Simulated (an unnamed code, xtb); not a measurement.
One start relaxed at several levels (xtb for GFN2-xTB, else the unnamed code in def2-TZVP; the unnamed code runs unrestricted): C5H11Si (intended: SMILES [CH2][Si](C)(C)C=C), bond C1-H8 stretched by 0.5 A.

```xyz
17

C      1.2050     0.8491     1.5743
Si     0.2705    -0.0676     0.2666
C      1.3263    -1.5328    -0.3925
C     -1.3455    -0.8061     0.9739
C     -0.0909     1.1150    -1.1681
C     -1.2906     1.4111    -1.6420
H      1.5199     0.3835     2.4905
H      1.6543     2.3498     1.4209
H      1.8537    -1.2593    -1.3021
H      0.7068    -2.3977    -0.6117
H      2.0709    -1.8341     0.3406
H     -1.1297    -1.5296     1.7549
H     -1.9750    -0.0316     1.4037
H     -1.9155    -1.3126     0.2017
H      0.7689     1.5858    -1.6314
H     -1.4449     2.0967    -2.4614
H     -2.1844     0.9806    -1.2182
```
Charge 0, spin multiplicity 2.

Saddle points are followed down their imaginary modes. Bonds are judged by distance (1.2 times the sum of covalent radii, 1.32 for bridging hydrogen, 1.5 where pieces are held stiffly; atoms across a flat four-ring of two O, N, S or halogen bridges, and doubly bridged s-block atoms, are not joined).

The multiplicity alone is fixed; the levels may sit in different spatial states.

| level | first stationary point | lowering from it (kcal/mol) | final structure | point group | C–C bonds (Å) | C–Si bonds (Å) | C–H bonds (Å) | lowest mode (cm⁻¹) | rough cost (core-s, shared machine) |
|---|---|---|---|---|---|---|---|---|---|
| GFN2-xTB | first-order saddle, 75i cm⁻¹ | 0.5 | same bonds | C1 | 1.322 | 1.849 to 1.908 | 1.076 to 1.086 | 43 | - |
| PBE | minimum | 0.0 | same bonds | C1 | 1.341 | 1.856 to 1.887 | 1.094 to 1.100 | 70 | 1000 |
| PBE0 | minimum | 0.0 | same bonds | C1 | ? | ? | ? | 59 | 2000 |

Estimate the withheld PBE0 entries.


- PBE0, C–C bonds (Å): 1.331
- PBE0, C–Si bonds (Å): 1.851 to 1.875
- PBE0, C–H bonds (Å): 1.087 to 1.093

GFN2-xTB: Another start of this set ends 44.6 kcal/mol lower at this level (bonds 4 C–C, 8 C–H, 1 C–Si, 3 H–Si; C1).
GFN2-xTB: This xTB method has no spin polarisation; the multiplicity only sets the occupations.
PBE, PBE0: At the end point <S²> = 0.75.
